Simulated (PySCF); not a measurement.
A series of related compounds: SMILES C1=CSC(C#P)=C1, C₅H₃PS; `COCC#P`, C₃H₅OP; SMILES N#CCCC#P, C₄H₄NP; `P#CC1=CCCC1`, C₆H₇P; SMILES C1=C(C#P)C=CC(C)=C1, C₈H₇P; SMILES P#CCc1ccccc1, C₈H₇P; SMILES CC#CC#P, C₄H₃P.

- coordinates at the GFN2-xTB level
- PBE0/pcSseg-1 with gauge-including orbitals
- program: PySCF
- no solvent model, relativity neglected, one conformer, fast rotation and ring inversion assumed for equivalent nuclei

References, each an isolated molecule treated in the same way: 31P against H3PO4.

How does the 31P shift change along the series?

## Answers


```csv
compound,change,δ (ppm),HOMO–LUMO gap (eV)
P#Cc1cccs1,benzyl replaced by 2-thienyl,65.4,4.42
COCC#P,benzyl replaced by CH2OCH3,19.8,6.17
N#CCCC#P,benzyl replaced by C2H4CN,-9.1,6.44
P#CC1=CCCC1,benzyl replaced by cyclopentenyl,44.9,4.79
Cc1ccc(C#P)cc1,benzyl replaced by p-tolyl,27.7,4.72
P#CCc1ccccc1,base,-3.9,6.02
CC#CC#P,benzyl replaced by propynyl,-42.5,5.09
```

Cost: 7 timed runs behind this (PBE0/pcSseg-1 NMR shielding; inputs of 8 to 16 atoms) needed 6 to 79 s of wall time each (median 13 s), on one thread of AMD EPYC 7B13 or Arm Neoverse V2 (where recorded). Some hosts were shared with other jobs.
